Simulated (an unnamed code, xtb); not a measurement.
## Relaxing a trial structure of CH7GaN2O

The starting geometry of this gas-phase singlet was built from a drawn formula by distance geometry; its bonds are those of `NN[C@H](O)[GaH2]`.

```xyz
12

C    -0.6152    0.3119   -0.0205
Ga    0.5795   -0.8578   -1.0281
N    -1.9228    0.3540   -1.9613
N    -1.8722    0.0368   -0.6119
O    -0.2286    1.6228   -0.0857
H    -2.6960    1.0348   -2.1328
H    -2.1248   -0.5159   -2.5046
H    -2.1924   -0.9159   -0.3515
H    -0.6827    0.0493    1.1016
H     0.3454    1.8701    0.7096
H     1.1975   -0.0842   -2.2350
H     0.0270   -2.2011   -1.7174
```

Question: Predict what becomes of its bonds when it is optimised with r2SCAN-D4/def2-SVP.

Answer: A new bond forms, giving a structure given below by its coordinates. Contacts that close: Ga2–N3 (2.93 → 2.18 Å).

The energy falls by 1.66 eV over 24 steps:

| step | E − E(last) (eV) |
| --- | --- |
| 1 | 1.662 |
| 4 | 0.326 |
| 6 | 0.089 |
| 9 | 0.016 |
| 11 | 0.011 |
| 14 | 0.005 |
| 16 | 0.003 |
| 19 | 0.001 |
| 21 | 0.000 |
| 24 | 0.000 |

Final geometry (Å):

| atom | x (Å) | y (Å) | z (Å) |
| --- | --- | --- | --- |
| C | -0.7026 | 0.2548 | 0.1395 |
| Ga | 0.2612 | -0.6368 | -1.4195 |
| N | -1.7518 | 0.0515 | -1.9009 |
| N | -2.0421 | 0.0876 | -0.4566 |
| O | -0.4765 | 1.6568 | 0.2165 |
| H | -1.8151 | 1.0227 | -2.2189 |
| H | -2.4867 | -0.4585 | -2.3980 |
| H | -2.3525 | -0.8603 | -0.2270 |
| H | -0.7486 | -0.1889 | 1.1548 |
| H | 0.4654 | 1.8006 | 0.0665 |
| H | 1.3378 | 0.1740 | -2.2368 |
| H | 0.1261 | -2.1988 | -1.5574 |

From the same start GFN2-xTB reaches the same bonding as this run.

No frequencies were run, so the end isn't proven a minimum. Run with the unnamed code, 89 s on 2 threads of Arm Neoverse V1, on a shared host.
